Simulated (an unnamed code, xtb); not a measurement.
Relative energy of two structures of C6H9B

Structure a is a singlet given by its coordinates and structure b is `C=CC1=CCBC1`, a singlet. Both are isolated molecules in the gas phase, relaxed with PBE-D3(BJ)/def2-SVP; the shapes shown needn't be the lowest conformers.

a (Å):

```xyz
16

C    -2.9221   -0.2856    0.8222
C    -1.6594   -1.0018    0.5278
C    -0.5527   -0.4573   -0.1220
C     0.3627   -1.5296   -0.5126
C    -0.1519   -2.7281   -0.1202
C    -1.4692   -2.5043    0.5652
B    -2.7843   -0.2470   -0.7721
H    -2.4771    0.8095   -1.2898
H    -3.1514   -1.1790   -1.4632
H    -2.8186    0.6878    1.3302
H    -3.6917   -0.9325    1.2744
H    -0.3496    0.6134   -0.2501
H     1.3149   -1.3697   -1.0366
H     0.3077   -3.7154   -0.2640
H    -1.4517   -2.8607    1.6208
H    -2.3093   -3.0437    0.0765
```

Close contacts (Å): C1–C2 1.48, C1–B7 1.60, C2–C3 1.39, C2–C6 1.51, C2–B7 1.88, C3–C4 1.46, C4–C5 1.36, C5–C6 1.50, C1–H10 1.10, C1–H11 1.10, C3–H12 1.10, C4–H13 1.10, C5–H14 1.10, C6–H15 1.11, C6–H16 1.11, B7–H8 1.22, B7–H9 1.22.

b (Å):

```xyz
16

C    -2.6075   -2.4252   -3.8146
C    -1.4000   -2.7283   -3.2838
C    -0.9580   -2.3763   -1.9410
C     0.2657   -2.6919   -1.4236
C     0.4777   -2.2127   -0.0087
C    -1.8116   -1.6084   -0.9441
B    -0.8872   -1.4913    0.3274
H    -2.8748   -2.7237   -4.8395
H    -3.3662   -1.8689   -3.2415
H    -0.6717   -3.2878   -3.8979
H     1.0280   -3.2487   -1.9947
H     1.3535   -1.5283    0.1075
H     0.7040   -3.0346    0.7141
H    -1.1733   -0.9447    1.3767
H    -2.1309   -0.6073   -1.3214
H    -2.7775   -2.1179   -0.7118
```

Energies in hartree; the thermal terms are from GFN2-xTB frequencies at re-optimised GFN2-xTB minima (ideal gas, soft modes damped towards free rotors, one conformer each, 298.15 K, 1 atm) and include the zero-point energy:

|  | a | b |
| --- | --- | --- |
| E, CCSD(T)/def2-SVP | −257.882441 | −257.893385 |
| E, MP2/def2-SVP | −257.782040 | −257.786641 |
| E, MP2/def2-TZVPP | −258.247245 | −258.251490 |
| zero-point energy | 0.129046 | 0.129008 |
| H(298 K) − E | 0.137063 | 0.137250 |
| G(298 K) − E | 0.098351 | 0.098192 |

Question: Correct the CCSD(T) difference for the basis set by the MP2 change, then work out ΔE, ΔE₀, ΔH and ΔG for a → b in kJ/mol (1 Eh = 2625.50 kJ/mol) and the equilibrium ratio [b]/[a].

Answer: 1. Differences b − a: CCSD(T) −0.010944, MP2 in the small set −0.004601, MP2 in the large set −0.004245 Eh.
2. ΔE = −0.010944 + (−0.004245 − (−0.004601)) = −0.010588 Eh = −27.80 kJ/mol.
3. ΔE₀ = ΔE + ΔZPE = −0.010588 + (−0.000038) Eh = −27.90 kJ/mol.
4. ΔH = ΔE + (+0.000187) Eh = −27.31 kJ/mol.
5. ΔG = ΔE + (−0.000159) Eh = −28.22 kJ/mol, so ΔS = (ΔH − ΔG)/T = +3.0 J/(mol K).
6. kT = 0.9442 mEh, so K = [b]/[a] = exp(−ΔG/kT) = exp(+11.38) ≈ 8.8 × 10^4.

Structure b is favoured at this temperature. An error of 4 kJ/mol in ΔG would change K by a factor of 5. Mirror images and further conformers aren't counted.

Other levels gave ΔE = −15.4 (PBE-D3(BJ)/def2-SVP); −68.5 (HF/def2-SVP); −12.1 (MP2/def2-SVP); −28.7 (CCSD(T)/def2-SVP) kJ/mol. The correlated steps freeze 7 core orbitals. Programs: unnamed code, xtb 6.7.1.

Wall-clock times with 16 atoms in the input: unnamed code (10 runs), 0.14 to 20 s each. They ran on 4 threads of Arm Neoverse V2. The times give a sense of scale. The hosts were shared, and the unnamed code was a development build.
